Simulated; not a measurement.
Reactions of `[CH3][In]([OH])[OH]`.

Isolated molecules relaxed with PBE0-D4/def2-TZVP; ΔE leaves out vibrations. CCSD(T)/CBS is the MP2 limit (def2-TZVPP, def2-QZVPP) plus CCSD(T) − MP2 in def2-TZVPP, frozen cores. This one scheme is used for every species, atoms too. Functionals use def2-TZVPP. Open shells (•) are unrestricted, without spin–orbit coupling. Spin–orbit coupling would lower the free atoms: a little for C, O; strongly for In. def2 core potentials past Kr. For Br, In outer-core shells are correlated without core-valence functions, so the limit isn't a true one: a few kJ/mol of doubt a bond, and 10 to 20 or more in all where bonds break to atoms. Scalar relativity is left out up to krypton. Each species was taken in one conformer, which may not be the lowest.

```tsv
reaction	ωB97M-V (kcal/mol)	CCSD(T)/CBS(def2) (kcal/mol)
`[CH3][In]([OH])[OH]` + HBr → `[CH3][In]([OH])[Br]` + H₂O	-27.5	-27.5
`[CH3][In]([OH])[OH]` + `[NH2][In]([OH])[SH]` → `C[O][In]([NH2])[SH]` + `[OH][InH][OH]`	20.7	22.5
`[CH3][In]([OH])[OH]` → C• + 5 H• + In• + 2 O•	729.8	736.7
`[CH3][In]([OH])[OH]` → `[CH2]` (triplet) + `[OH][InH][OH]`	111.0	111.9
`[CH3][In]([OH])[OH]` + H₂ → `[OH][InH][OH]` + CH₄	-10.1	-8.3
`[CH3][In]([OH])[OH]` + H–F → `[CH3][In]([OH])[F]` + H₂O	-8.4	-7.1
```

Largest T1 diagnostic: 0.017, for `[OH][InH][OH]`.

Wall-clock times of runs on species here (2 to 11 atoms): PBE0-D4/def2-TZVPP single point (12 runs), 0.05 to 8.5 s each on 2 to 4 threads; PBE0-D4/def2-TZVP vibrational analysis (12 runs), 0.15 s to 6.7 min each on 2 to 4 threads, plus one NVIDIA H100 GPU for one of the runs. They ran on AMD EPYC 7B13 or AMD EPYC 7R13 (where recorded). Some hosts and some GPUs were shared, so the times are rough. The program was a development build.
